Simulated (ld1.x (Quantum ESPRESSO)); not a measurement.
## U (Z = 92): PAW pseudisation with PW91, scalar-relativistic reference atom.

ld1.x (Quantum ESPRESSO) 7.5 was run on this input:

```
&input
   title='U', zed=92., rel=1, dft='PW91', iswitch=3,
   config='[Rn] 5f3 6d1 7s2 7p0',
   nld=4, rlderiv=4.35, eminld=-4.0, emaxld=5.0, deld=0.02
 /
 &inputp
   pseudotype=3, lpaw=.true., tm=.true., lloc=-1, rcloc=3.00,
   nlcc=.false.,
   which_augfun='PSQ', rmatch_augfun_nc=.true.,
   file_pseudopw='U.UPF', file_wfcaegen='ae.wfc', file_wfcncgen='nc.wfc', file_beta='beta', file_chi='chi', file_wfcusgen='us.wfc'
 /
8
7S  1  0   2.00   0.00  3.40  4.00  0.0
7S  1  0   0.00   1.30  3.40  4.00  0.0
6P  2  1   6.00   0.00  2.35  2.70  0.0
7P  3  1   0.00   0.00  2.35  2.70  0.0
6D  3  2   1.00   0.00  2.95  3.65  0.0
6D  3  2   0.00   0.30  2.95  3.65  0.0
5F  4  3   3.00   0.00  1.05  1.45  0.0
5F  4  3   0.00   0.10  1.05  1.45  0.0
 &test
   configts(1)='5f3 6p6 6d1 7s2 7p0'
 /
```

Command:

```bash
ld1.x < U.in > U.out
```

The program printed (shortened: banner, matrices, multipoles, cross overlaps and the repeated all-electron block are left out):

```
[... start of the log left out ...]

     ------------------------ End of All-electron run ------------------------

     --------------------- Generating PAW atomic setup --------------------

      Generating local potential from pseudized AE potential:
      Matching radius rcloc =   3.0000

      Local pseudo, rcloc= 3.014 Estimated cut-off energy=     2.74 Ry

      Computing core charge for PAW:

       r > 1.21 : true rho core
       r < 1.21 : rho core = a sin(br)/r    a=  16.06  b=   2.17

      Integrated core pseudo-charge :  12.60
      Wfc-us  7S rcutus= 3.968  Estimated cut-off energy=     7.99 Ry
      Wfc-us  7S rcutus= 3.968  Estimated cut-off energy=     6.49 Ry
      Wfc-us  6P rcutus= 2.727  Estimated cut-off energy=    11.47 Ry
      Wfc-us  7P rcutus= 2.727  Estimated cut-off energy=    20.83 Ry
      Wfc-us  6D rcutus= 3.681  Estimated cut-off energy=     8.51 Ry
      Wfc-us  6D rcutus= 3.681  Estimated cut-off energy=    12.55 Ry
      Wfc-us  5F rcutus= 1.460  Estimated cut-off energy=    73.18 Ry
      Wfc-us  5F rcutus= 1.460  Estimated cut-off energy=    74.38 Ry

     Required augmentation: PSQ   radius:    4.000000

     Q pseudized with Bessel functions
     Expected ecutrho=     503.4320 due to l1=  3   l2=  3

 %%%%%%%%%%%%%%%%%%%%%%%%%%%%%%%%%%%%%%%%%%%%%%%%%%%%%%%%%%%%%%%%%%%%%%%%%%%%%%
     Error in routine new_paw_hamiltonian (1):
     negative rho
 %%%%%%%%%%%%%%%%%%%%%%%%%%%%%%%%%%%%%%%%%%%%%%%%%%%%%%%%%%%%%%%%%%%%%%%%%%%%%%

     stopping ...
```

The run stopped because the spherical valence density built from the smooth waves and the augmentation charge turned negative at some radius.

The run took about 0.88 s on one core of a shared server CPU.
